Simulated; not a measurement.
Q: Charge is removed step by step from the 4f (averaged over the sub-levels emptied) level of the promethium ion Pm3+, starting from [Xe] 4f4. Code: a radial shooting solver on a logarithmic mesh with Libxc functionals. Model: Dirac Kohn-Sham, PBE, spin-unpolarised, spherical densities, point nucleus; open shells are shared between the two j in proportion to 2j + 1. At the starting occupation the eigenvalue is -31.623 eV. Estimate the energy to remove one whole electron from this level, the eigenvalue at the end, and how far E(n) bends from a straight line.

A: Delta-SCF 41.019 eV; final eigenvalue -50.820 eV; the deviation from the straight line is -2.401 eV at 0.5 electron removed, the largest on the grid computed. Slater's transition state (half an electron removed) gives 40.919 eV. Integrating minus the eigenvalue over the occupation (Janak's theorem) gives 41.019 eV. The mean slope of the eigenvalue, de/dn, is 19.2 eV per electron. Ionisation energy of Pm3+ in the NIST Atomic Spectra Database: 41.2 eV (semi-empirical).

Beside tabulated values, note that spin-unpolarised runs miss the spin-polarisation part of the exchange energy of open shells.

Timing: 9 timed runs behind this needed 0.12 s of wall time each, on one thread (processor not recorded).
